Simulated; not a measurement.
Program: an electronic-structure code. Geometries: PBE0-D4/def2-TZVP. ΔE: electronic, gas phase. CCSD(T)/CBS is the MP2 limit (def2-TZVPP, def2-QZVPP) plus CCSD(T) − MP2 in def2-TZVPP, frozen cores. Functionals use def2-TZVPP. B3LYP here is the variant with VWN-RPA as its local correlation; programs differ in this. For Se outer-core shells are correlated without core-valence functions, which leaves a few kJ/mol of doubt a bond. Scalar relativity is left out up to krypton. Each species was taken in one conformer, which may not be the lowest.

`N=C([SeH])[SiH2]Cl` → `[SiH3]NC(Cl)=[Se]`  (isomerisation)

| level | ΔE (kJ/mol) | difference from CCSD(T)/CBS |
| --- | --- | --- |
| r2SCAN-D4 | 43.8 | -6.5 |
| PBE0-D4 | 45.9 | -4.4 |
| ωB97X-V | 52.1 | 1.8 |
| B3LYP | 45.6 | -4.7 |
| SCS-MP2/def2-TZVPP | 47.8 | -2.5 |
| CCSD/def2-TZVPP | 58.0 | 7.7 |
| CCSD(T)/def2-TZVPP | 53.3 | 3.0 |
| SCS-MP2/def2-QZVPP | 46.9 | -3.4 |
| MP2/CBS(def2) | 38.9 | -11.4 |
| CCSD/CBS(def2) | 55.0 | 4.7 |
| CCSD(T)/CBS | 50.3 | 0 |

Largest T1 diagnostic among the species: 0.016.

In def2-TZVPP, CCSD(T) changes the Hartree–Fock value by −6.2 kJ/mol (the triples alone add −4.7 kJ/mol) and MP2 changes it by −17.6 kJ/mol.

CCSD(T)/CBS has its own doubt, a few kJ/mol and more with outer-core shells, so smaller differences from it don't rank the levels.

Wall-clock times of runs on species here (9 atoms): PBE0-D4/def2-TZVPP single point (2 runs), 5 to 5.5 s each; wB97X-V/def2-TZVPP single point (2 runs), 12 to 13 s each; PBE0-D4/def2-TZVP relaxation (2 runs), 51 to 58 s each; CCSD(T)/def2-TZVPP single point (2 runs), 4.5 to 4.8 min each. They ran on 4 threads of Arm Neoverse V1. The hosts were shared, so the times are rough. The program was a development build.
